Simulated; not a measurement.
Cm II, 95 electrons, occupied as [Rn] 5f7 7s2 (the NIST ground configuration). All-electron calculation, scalar-relativistic Kohn-Sham, r2SCAN, spin-unpolarised, spherical densities, finite nucleus; meta-GGA in the generalised Kohn-Sham scheme; Fermi nuclear charge, rms radius 5.8153 fm. Program: a radial shooting solver on a logarithmic mesh with Libxc functionals.

Unscreened Slater integrals over Kohn-Sham orbitals (eV).

integral     value
F0(7s,7s)   6.9752
F0(7s,5f)   8.7843
G3(7s,5f)  0.51938
F0(7s,6p)   8.5082
G1(7s,6p)  0.84235
F0(7s,6s)   8.7053
G0(7s,6s)  0.34579
F0(5f,5f)   20.478
F2(5f,5f)   10.079
F4(5f,5f)   6.5474
F6(5f,5f)   4.7948
F0(5f,6p)   16.486
F2(5f,6p)   7.3336
G2(5f,6p)   4.9091
G4(5f,6p)   3.6069
F0(5f,6s)   18.967
G3(5f,6s)   5.9873
F0(6p,6p)   14.684
F2(6p,6p)   8.0209
F0(6p,6s)   16.067
G1(6p,6s)   9.9576
F0(6s,6s)   18.132

Derived for the open shells (J is the average intra-shell exchange parameter used in DFT+U). 5f: F4/F2 = 0.650, F6/F2 = 0.476, J = (286 F2 + 195 F4 + 250 F6)/6435 = 0.8326 eV.

Timing: the calculation behind this took 0.17 s of wall time on one thread (processor not recorded).
